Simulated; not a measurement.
The same group exchange along the group B, Al, Ga, In.

Gas-phase electronic energies from the program, PBE0-D4/def2-TZVP geometries. CCSD(T)/CBS adds triple-zeta CCSD(T) − MP2 to the extrapolated MP2 energy (def2 sets, frozen cores). Functionals use def2-TZVPP. def2 core potentials past Kr. For Ga, In, Se outer-core shells are correlated without core-valence functions, which leaves a few kJ/mol of doubt a bond. Scalar relativity is left out up to krypton. Each species was taken in one conformer, which may not be the lowest.

```json
{"reaction": "`FB[SeH]` + `FCC(F)F` → `B[SeH]` + `FC(F)C(F)F`", "CCSD(T)/CBS(def2) (kJ/mol)": "185"}
{"reaction": "`[F][AlH][SeH]` + `FCC(F)F` → `[AlH2][SeH]` + `FC(F)C(F)F`", "CCSD(T)/CBS(def2) (kJ/mol)": "250"}
{"reaction": "`[F][GaH][SeH]` + `FCC(F)F` → `[GaH2][SeH]` + `FC(F)C(F)F`", "CCSD(T)/CBS(def2) (kJ/mol)": "?"}
{"reaction": "`[F][InH][SeH]` + `FCC(F)F` → `[SeH][InH2]` + `FC(F)C(F)F`", "CCSD(T)/CBS(def2) (kJ/mol)": "134"}
```

**Question.** Fill in the missing values. (An estimate is asked.)

**Answer.** The program gave: `[F][GaH][SeH]` + `FCC(F)F` → `[GaH2][SeH]` + `FC(F)C(F)F`: +152.0 kJ/mol.

Largest T1 diagnostic: 0.014, for `[F][InH][SeH]`.

Wall times of runs on species here (5 to 8 atoms): PBE0-D4/def2-TZVPP single point (10 runs), 1.2 to 3.7 s each; PBE0-D4/def2-TZVP vibrational analysis (10 runs), 31 s to 1.9 min each. They ran on 2 to 4 threads of AMD EPYC 7R13 or Arm Neoverse V2 (where recorded). Some hosts were shared, and the program was a development build.
